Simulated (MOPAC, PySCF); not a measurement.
C$_{3}$H$_{4}$OS, SMILES `C#C[S@@](C)=O`, neutral singlet in the gas phase. 

Cartesian coordinates (Å):
```xyz
9

C      2.2871    -0.4183    -0.2696
C      1.2078     0.0989    -0.3881
S     -0.2552     0.9876    -0.6987
C     -1.3703    -0.3078    -0.0698
O     -0.3425     2.1293     0.2377
H      3.2373    -0.8801    -0.1476
H     -1.1440    -0.4839     0.9796
H     -2.3788     0.0866    -0.1846
H     -1.2414    -1.2123    -0.6628
```
Charge 0, multiplicity 1.

All levels are single points at this geometry (B3LYP-D3(BJ)/def2-TZVP); Pople sets use spherical d functions. Orbital energies aren't observables, and empty levels follow the basis.

```tsv
level	HOMO (eV)	LUMO (eV)	gap (eV)	dipole (D)	vertical IE, Delta-SCF (eV)
PBE-D3(BJ)/def2-TZVP in PySCF	-5.75	-1.76	3.99	3.46	9.02
ωB97X-D3(BJ)/def2-TZVP in PySCF	-9.48	1.43	10.91	3.84	9.37
B3LYP/3-21G in PySCF	-6.05	-0.04	6.01	3.58	–
B3LYP/6-31G* in PySCF	-6.49	-0.41	6.08	3.68	8.96
BP86/6-31G* in PySCF	-5.47	-1.32	4.15	3.44	–
M06-2X/6-31G* in PySCF	-8.11	0.70	8.81	3.85	–
SVWN5/6-31G* in PySCF	-5.47	-1.45	4.02	3.51	8.96
HF/3-21G in PySCF	-9.81	4.03	13.84	4.54	–
HF/6-31G* in PySCF	-10.07	3.75	13.82	4.37	7.98
AM1 in MOPAC	-9.71	0.46	10.17	3.77	–
PM3 in MOPAC	-9.24	0.26	9.50	3.96	–
PM6 in MOPAC	-8.58	0.42	9.01	4.42	–
PM7 in MOPAC	-8.79	0.47	9.26	4.40	–
```
